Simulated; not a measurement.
Molecule: AsH (charge 0, triplet). 
Structure (B3LYP-D3(BJ)/def2-TZVP minimum search):
```xyz
2

As     0.0000     0.0000    -0.0452
H      0.0000     0.0000     1.4904
```
Charge 0, spin multiplicity 3.

Property: vertical singlet-triplet gap (E(singlet) - E(triplet); the singlet is one closed-shell determinant, which may describe it poorly; each state is the SCF solution reached for its spin; for the singlet the Hartree-Fock reference is unstable and T1 is 0.012), in eV. Frozen core in correlated methods unless marked; unrestricted references for open shells; no spin-orbit coupling. The frozen core is the preceding noble-gas configuration, with the filled d and f shells of earlier blocks. No relativistic terms. Basis-set limits of correlation are two-point, X^-3; Hartree-Fock from the larger set. The bracket is a focal-point correction in the basis named.

```json
[
 {"level": "HF/def2-SVPD", "program": "unnamed code", "vertical singlet-triplet gap (eV)": "1.95"},
 {"level": "PBE/def2-TZVPD", "program": "unnamed code", "vertical singlet-triplet gap (eV)": "1.39"},
 {"level": "r2SCAN/def2-TZVPD", "program": "unnamed code", "vertical singlet-triplet gap (eV)": "1.63"},
 {"level": "B3LYP/def2-TZVPD", "program": "unnamed code", "vertical singlet-triplet gap (eV)": "1.29"},
 {"level": "BHLYP/def2-TZVPD", "program": "unnamed code", "vertical singlet-triplet gap (eV)": "1.36"},
 {"level": "MP2/aug-cc-pVTZ", "program": "unnamed code", "vertical singlet-triplet gap (eV)": "1.44"},
 {"level": "SCS-MP2/aug-cc-pVDZ", "program": "unnamed code", "vertical singlet-triplet gap (eV)": "1.44"},
 {"level": "SCS-MP2/def2-QZVPPD", "program": "unnamed code", "vertical singlet-triplet gap (eV)": "1.24"},
 {"level": "CCSD/aug-cc-pVDZ", "program": "unnamed code", "vertical singlet-triplet gap (eV)": "1.35"},
 {"level": "CCSD/aug-cc-pVTZ", "program": "unnamed code", "vertical singlet-triplet gap (eV)": "1.23"},
 {"level": "CCSD/aug-cc-pVQZ", "program": "unnamed code", "vertical singlet-triplet gap (eV)": "1.20"},
 {"level": "CCSD(T)/def2-TZVPPD", "program": "unnamed code", "vertical singlet-triplet gap (eV)": "1.17"},
 {"level": "RI-MP2/CBS(def2-TZVPPD,def2-QZVPPD)+[CCSD(T)-MP2]/def2-SVPD", "program": "unnamed code", "vertical singlet-triplet gap (eV)": "1.05"},
 {"level": "RI-MP2/CBS(aug-cc-pVTZ,aug-cc-pVQZ)+[CCSD(T)-MP2]/aug-cc-pVQZ", "program": "unnamed code", "vertical singlet-triplet gap (eV)": "1.08"},
 {"level": "CCSD(T)/CBS(aug-cc-pVTZ,aug-cc-pVQZ)", "program": "unnamed code", "vertical singlet-triplet gap (eV)": "1.10"}
]
```
